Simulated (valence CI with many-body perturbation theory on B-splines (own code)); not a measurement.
# E1 line list for Md96+

Calculated by relativistic CI+MBPT: three valence electrons over a frozen Dirac-Fock core [He], a basis of 11 s, 11 p, 10 d, 8 f, 5 g, 2 h functions for each j, with the one-electron correlation potential Σ1 (screened to all orders), the two-electron term Σ2, the three-electron term Σ3, Breit, model QED; selected single and double excitations, second order for the rest, scaled by the run's own slope (own B-spline code, finite nucleus).

The last digits are not significant, and no measured levels were compared; by estimate large intervals hold to a few tenths of a per cent, small ones and those within an open d or f shell to about a per cent.

Lines 151 to 200 of 564 in falling wavelength, among levels below 2655.5 Ry, chosen from the strongest by gf and those to the six lowest levels. Wavelengths and rates use the calculated energies. Electric multipoles are in the length gauge with retardation, E1 and E2 with the static RPA response of the core. Weak lines are less certain than strong ones. Lines between different terms over intervals too small for the method are left out, as are lines whose strength nearly cancels. The highest levels of a list are the least certain.

Levels are named by their leading jj configuration (3d3/2^4 stands for four electrons in 3d with j = 3/2), which in mixed levels can hold well under half, so a name can repeat and another be missing. Letters in brackets count levels of one name in rising energy.

| λ vac (nm) | Upper | Lower | A (s⁻¹) | S (a.u.) |
| --- | --- | --- | --- | --- |
| 0.4734 | (2s^2 5s) J=1/2 | (2s^2 4p3/2) J=3/2 | 1.08e+14 | 1.13e-02 |
| 0.4734 | (2s 2p1/2 5s) J=1/2 [b] | (2s 2p1/2 4p3/2) J=1/2 | 4.71e+13 | 4.94e-03 |
| 0.4731 | (2s 2p1/2 5s) J=1/2 [b] | (2s 2p1/2 4p3/2) J=3/2 [b] | 6.02e+13 | 6.29e-03 |
| 0.4391 | (2s 2p1/2 5p3/2) J=3/2 [a] | (2s 2p1/2 4d5/2) J=5/2 [a] | 1.77e+13 | 2.95e-03 |
| 0.4390 | (2s 2p1/2 5p3/2) J=3/2 [b] | (2s 2p1/2 4d5/2) J=5/2 [b] | 1.99e+13 | 3.32e-03 |
| 0.4387 | (2p1/2^2 5p3/2) J=3/2 | (2p1/2^2 4d5/2) J=5/2 | 2.44e+13 | 4.07e-03 |
| 0.4381 | (2s^2 5p3/2) J=3/2 | (2s^2 4d5/2) J=5/2 | 2.43e+13 | 4.03e-03 |
| 0.4381 | (2s 2p1/2 5p3/2) J=5/2 | (2s 2p1/2 4d5/2) J=7/2 | 2.17e+13 | 5.40e-03 |
| 0.4288 | (2s 2p1/2 5g7/2) J=5/2 | (2s 2p1/2 4f7/2) J=5/2 | 1.21e+13 | 2.83e-03 |
| 0.4287 | (2p1/2^2 5g7/2) J=7/2 | (2p1/2^2 4f7/2) J=7/2 | 1.32e+13 | 4.10e-03 |
| 0.4286 | (2s 2p1/2 5g7/2) J=7/2 [b] | (2s 2p1/2 4f7/2) J=7/2 [b] | 1.16e+13 | 3.61e-03 |
| 0.4285 | (2s 2p1/2 5g7/2) J=7/2 [a] | (2s 2p1/2 4f7/2) J=7/2 [a] | 1.31e+13 | 4.09e-03 |
| 0.4284 | (2s^2 5g7/2) J=7/2 | (2s^2 4f7/2) J=7/2 | 1.31e+13 | 4.06e-03 |
| 0.4283 | (2s 2p1/2 5g7/2) J=9/2 | (2s 2p1/2 4f7/2) J=9/2 | 1.25e+13 | 4.86e-03 |
| 0.4249 | (2s 2p1/2 5g9/2) J=7/2 | (2s 2p1/2 4f7/2) J=5/2 | 3.52e+14 | 1.07e-01 |
| 0.4248 | (2p1/2^2 5g9/2) J=9/2 | (2p1/2^2 4f7/2) J=7/2 | 3.75e+14 | 1.42e-01 |
| 0.4247 | (2s 2p1/2 5g9/2) J=9/2 [b] | (2s 2p1/2 4f7/2) J=7/2 [b] | 3.56e+14 | 1.35e-01 |
| 0.4247 | (2s 2p1/2 5g9/2) J=7/2 | (2s 2p1/2 4f7/2) J=7/2 [b] | 2.33e+13 | 7.05e-03 |
| 0.4247 | (2s 2p1/2 5g9/2) J=9/2 [a] | (2s 2p1/2 4f7/2) J=7/2 [a] | 3.75e+14 | 1.42e-01 |
| 0.4245 | (2s^2 5g9/2) J=9/2 | (2s^2 4f7/2) J=7/2 | 3.73e+14 | 1.41e-01 |
| 0.4245 | (2s 2p1/2 5g9/2) J=11/2 | (2s 2p1/2 4f7/2) J=9/2 | 3.75e+14 | 1.70e-01 |
| 0.4245 | (2s 2p1/2 5g9/2) J=9/2 [b] | (2s 2p1/2 4f7/2) J=9/2 | 1.87e+13 | 7.05e-03 |
| 0.4216 | (2p1/2^2 5f5/2) J=5/2 | (2p1/2^2 4d5/2) J=5/2 | 1.55e+13 | 3.44e-03 |
| 0.4215 | (2s 2p1/2 5f5/2) J=5/2 [a] | (2s 2p1/2 4d5/2) J=5/2 [a] | 1.10e+13 | 2.44e-03 |
| 0.4214 | (2s 2p1/2 5f5/2) J=5/2 [b] | (2s 2p1/2 4d5/2) J=5/2 [b] | 1.09e+13 | 2.41e-03 |
| 0.4207 | (2s 2p1/2 5f5/2) J=7/2 | (2s 2p1/2 4d5/2) J=7/2 | 1.44e+13 | 4.22e-03 |
| 0.4203 | (2s^2 5f5/2) J=5/2 | (2s^2 4d5/2) J=5/2 | 1.55e+13 | 3.40e-03 |
| 0.4162 | (2s 2p1/2 5g7/2) J=5/2 | (2s 2p1/2 4f5/2) J=3/2 | 3.31e+14 | 7.07e-02 |
| 0.4161 | (2p1/2^2 5g7/2) J=7/2 | (2p1/2^2 4f5/2) J=5/2 | 3.73e+14 | 1.06e-01 |
| 0.4159 | (2s 2p1/2 5g7/2) J=7/2 [b] | (2s 2p1/2 4f5/2) J=5/2 [b] | 3.41e+14 | 9.69e-02 |
| 0.4159 | (2s 2p1/2 5g7/2) J=5/2 | (2s 2p1/2 4f5/2) J=5/2 [b] | 4.07e+13 | 8.67e-03 |
| 0.4158 | (2s 2p1/2 5g7/2) J=7/2 [a] | (2s 2p1/2 4f5/2) J=5/2 [a] | 3.71e+14 | 1.05e-01 |
| 0.4156 | (2s^2 5g7/2) J=7/2 | (2s^2 4f5/2) J=5/2 | 3.69e+14 | 1.05e-01 |
| 0.4155 | (2s 2p1/2 5g7/2) J=9/2 | (2s 2p1/2 4f5/2) J=7/2 | 3.70e+14 | 1.31e-01 |
| 0.4155 | (2s 2p1/2 5g7/2) J=7/2 [b] | (2s 2p1/2 4f5/2) J=7/2 | 3.04e+13 | 8.61e-03 |
| 0.4152 | (2p1/2^2 5f7/2) J=7/2 | (2p1/2^2 4d5/2) J=5/2 | 2.27e+14 | 6.42e-02 |
| 0.4152 | (2s 2p1/2 5f7/2) J=7/2 [a] | (2s 2p1/2 4d5/2) J=5/2 [a] | 1.61e+14 | 4.55e-02 |
| 0.4151 | (2s 2p1/2 5f7/2) J=7/2 [b] | (2s 2p1/2 4d5/2) J=5/2 [b] | 1.99e+14 | 5.61e-02 |
| 0.4151 | (2s 2p1/2 5f7/2) J=5/2 | (2s 2p1/2 4d5/2) J=3/2 | 2.02e+14 | 4.28e-02 |
| 0.4150 | (2s 2p1/2 5f7/2) J=5/2 | (2s 2p1/2 4d5/2) J=5/2 [b] | 2.34e+13 | 4.95e-03 |
| 0.4143 | (2s 2p1/2 5f7/2) J=9/2 | (2s 2p1/2 4d5/2) J=7/2 | 2.27e+14 | 7.97e-02 |
| 0.4142 | (2s 2p1/2 5f7/2) J=7/2 [b] | (2s 2p1/2 4d5/2) J=7/2 | 1.84e+13 | 5.17e-03 |
| 0.4140 | (2s^2 5f7/2) J=7/2 | (2s^2 4d5/2) J=5/2 | 2.27e+14 | 6.37e-02 |
| 0.4128 | (2s 2p1/2 5f7/2) J=7/2 [a] | (2s 2p3/2 3d3/2) J=5/2 [b] | 6.27e+13 | 1.74e-02 |
| 0.4095 | (2s 2p1/2 5f7/2) J=7/2 [b] | (2s 2p1/2 4d5/2) J=5/2 [a] | 8.76e+12 | 2.38e-03 |
| 0.4060 | (2p1/2^2 5d3/2) J=3/2 | (2p1/2^2 4p3/2) J=3/2 | 2.37e+13 | 3.14e-03 |
| 0.4054 | (2s 2p1/2 5d3/2) J=5/2 | (2s 2p1/2 4p3/2) J=5/2 | 2.06e+13 | 4.07e-03 |
| 0.4052 | (2s 2p1/2 5d3/2) J=3/2 [a] | (2s 2p1/2 4p3/2) J=3/2 [a] | 2.32e+13 | 3.05e-03 |
| 0.4045 | (2s^2 5d3/2) J=3/2 | (2s^2 4p3/2) J=3/2 | 2.39e+13 | 3.12e-03 |
| 0.3961 | (2s 2p1/2 5f5/2) J=5/2 [b] | (2s 2p3/2 3d3/2) J=3/2 [a] | 7.57e+13 | 1.39e-02 |

The calculation behind this needed 71 s of wall time on one thread of Arm Neoverse V2. The host was shared with other jobs, which can slow a run.
